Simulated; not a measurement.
Exchange energies: the exact (Fock) value of the Kohn-Sham orbitals and density-functional approximations, as 100 (|E| - |E exact|)/|E exact|, negative where the magnitude is too small. Species: La3+ [Xe]; Rb4+ [Ar] 3d10 4s2 4p3; Rb [Kr] 5s1. All-electron calculation, non-relativistic Kohn-Sham, exchange-only LDA, spin-polarised, spherical densities, point nucleus. Program: a radial shooting solver on a logarithmic mesh with Libxc functionals. Every spin shell is full or empty, so the densities are truly spherical. Functionals are evaluated on that one density, not self-consistently.

functional           La3+      Rb4+        Rb
exact (hartree)  -193.582  -96.3790  -97.6816
LDA                 -4.62     -5.50     -5.46
RPBE                -0.25     -0.14     -0.16
PW86                -0.25     +0.03     +0.03
AM05                -4.32     -5.04     -5.03
B86b                -0.02     +0.08     +0.07
G96                 +0.37     +0.36     +0.34
EV93                -0.39     +0.02     -0.05
APBE                +0.28     +0.43     +0.43
TPSS                -0.33     -0.11     -0.11
r2SCAN              -0.14     -0.02     -0.02
MS2                 -0.62     -0.43     -0.44

Timing: 3 timed runs behind this took 0.24 to 0.3 s of wall time each, on one thread (processor not recorded).
